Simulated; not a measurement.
Q: The polonium ion Po+, [Hg] 6p3. All-electron calculation, non-relativistic Kohn-Sham, LDA (Slater exchange, Perdew-Wang correlation), spin-polarised, spherical densities, point nucleus. Program: a radial shooting solver on a logarithmic mesh with Libxc functionals. Every spin shell is full or empty, so the densities are truly spherical. Functionals are evaluated on that one density, not self-consistently. Rank these exchange functionals by their error against the exact value of the orbitals, and give that value: LDA, revPBE, OPTX, G96, APBE, TPSS, SCAN, MS2.

A: Exact: -372.879 hartree. From best to worst, with 100 (|E| - |E exact|)/|E exact| (equal figures are ties): SCAN +0.03, APBE +0.21, revPBE -0.28, G96 +0.45, TPSS -0.46, MS2 -0.69, OPTX +1.93, LDA -3.74.

The run behind this took 0.43 s (wall time) on one thread of Arm Neoverse N1. The host was shared, so the time is rough.
